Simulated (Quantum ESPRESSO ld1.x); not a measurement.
All-electron atom: No+ in [Rn] 5f13 6d1 7p1 (not the ground configuration). All-electron calculation, Dirac Kohn-Sham, PBE, spin-unpolarised, spherical densities, point nucleus; open shells fill j = l - 1/2 first. Program: ld1.x of Quantum ESPRESSO 7.5.

Unscreened Slater integrals over Kohn-Sham orbitals (eV). Large and small components are both included. Empty in this configuration: 6d5/2.

\begin{tabular}{lr}
integral & value \\ \hline
F0(7p1/2,7p1/2) & 6.0731 \\
F0(7p1/2,6d3/2) & 7.0543 \\
G1(7p1/2,6d3/2) & 2.6514 \\
F0(7p1/2,5f7/2) & 7.8168 \\
G4(7p1/2,5f7/2) & 0.27734 \\
F0(7p1/2,5f5/2) & 7.8318 \\
G2(7p1/2,5f5/2) & 0.29565 \\
F0(7p1/2,6d5/2) & 6.9306 \\
G3(7p1/2,6d5/2) & 1.9776 \\
F0(6d3/2,6d3/2) & 9.5381 \\
F2(6d3/2,6d3/2) & 4.8686 \\
F0(6d3/2,5f7/2) & 12.200 \\
F2(6d3/2,5f7/2) & 3.5166 \\
G3(6d3/2,5f7/2) & 1.4006 \\
G5(6d3/2,5f7/2) & 1.0478 \\
F0(6d3/2,5f5/2) & 12.248 \\
F2(6d3/2,5f5/2) & 3.4095 \\
G1(6d3/2,5f5/2) & 1.7079 \\
G3(6d3/2,5f5/2) & 1.2861 \\
F0(6d3/2,6d5/2) & 9.1794 \\
F2(6d3/2,6d5/2) & 4.6623 \\
G2(6d3/2,6d5/2) & 4.6468 \\
G4(6d3/2,6d5/2) & 3.0203 \\
F0(5f7/2,5f7/2) & 23.972 \\
F2(5f7/2,5f7/2) & 11.804 \\
F4(5f7/2,5f7/2) & 7.6936 \\
F6(5f7/2,5f7/2) & 5.6470 \\
F0(5f7/2,5f5/2) & 24.365 \\
F2(5f7/2,5f5/2) & 12.013 \\
F4(5f7/2,5f5/2) & 7.8372 \\
G2(5f7/2,5f5/2) & 11.990 \\
G4(5f7/2,5f5/2) & 7.8251 \\
G6(5f7/2,5f5/2) & 5.7470 \\
F0(5f7/2,6d5/2) & 11.430 \\
F2(5f7/2,6d5/2) & 3.0528 \\
F4(5f7/2,6d5/2) & 1.4953 \\
G1(5f7/2,6d5/2) & 1.5096 \\
G3(5f7/2,6d5/2) & 1.1326 \\
G5(5f7/2,6d5/2) & 0.85187 \\
F0(5f5/2,5f5/2) & 24.775 \\
F2(5f5/2,5f5/2) & 12.244 \\
F4(5f5/2,5f5/2) & 7.9986 \\
F0(5f5/2,6d5/2) & 11.469 \\
F2(5f5/2,6d5/2) & 2.9521 \\
F4(5f5/2,6d5/2) & 1.4189 \\
G1(5f5/2,6d5/2) & 1.3442 \\
G3(5f5/2,6d5/2) & 1.0336 \\
G5(5f5/2,6d5/2) & 0.78397 \\
F0(6d5/2,6d5/2) & 8.8609 \\
F2(6d5/2,6d5/2) & 4.5090 \\
F4(6d5/2,6d5/2) & 2.9265 \\
\end{tabular}

The run behind this took 1.5 s (wall time) on one thread (processor not recorded).
